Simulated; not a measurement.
The francium ion Fr1.375+, configuration [Xe] 4f14 5d9.625 6s2 6p6 (fractional occupations, a model configuration). All-electron calculation, scalar-relativistic Kohn-Sham, PBEsol, spin-unpolarised, spherical densities, finite nucleus; Fermi nuclear charge, rms radius 5.6951 fm. Program: a radial shooting solver on a logarithmic mesh with Libxc functionals.

Radial electron density D(r) = 4 pi r^2 rho(r):

```
   r/bohr * D(r) (the largest magnitude, 168, reaches the edge; | marks zero)
 0.002582 |                 *
 0.002982 |                    *
 0.003472 |                       *
 0.004009 |                          *
 0.004667 |                              *
 0.005434 |                                 *
 0.006275 |                                    *
 0.007305 |                                      *
 0.008505 |                                       *
 0.009822 |                                        *
  0.01143 |                                       *
  0.01331 |                                     *
  0.01537 |                                    *
   0.0179 |                                   *
  0.02083 |                                   *
  0.02406 |                                     *
  0.02801 |                                         *
  0.03261 |                                               *
  0.03766 |                                                   *
  0.04384 |                                                      *
  0.05104 |                                                     *
  0.05895 |                                                  *
  0.06862 |                                             *
  0.07925 |                                          *
  0.09226 |                                            *
   0.1074 |                                                *
    0.124 |                                                   *
   0.1444 |                                                 *
   0.1681 |                                          *
   0.1941 |                                  *
    0.226 |                              *
   0.2631 |                                *
   0.3039 |                                   *
   0.3538 |                                  *
   0.4118 |                           *
   0.4756 |                   *
   0.5537 |             *
   0.6446 |           *
   0.7444 |         *
   0.8666 |        *
    1.009 |      *
    1.165 |    *
    1.356 |  *
    1.567 |  *
    1.824 | *
    2.123 | *
    2.452 |*
    2.854 |*
    3.323 *
    3.838 *
    4.468 *
    5.201 *
    6.007 *
    6.993 *
```

D(r) has 4 maxima, at r = 0.00951, 0.0456, 0.127, 0.319 bohr, and minima at 0.0189, 0.0812, 0.228 bohr, inside which lie 1.86, 10.92, 30.07 electrons.

Timing: the run behind this took 0.16 s of wall time on one thread (processor not recorded).
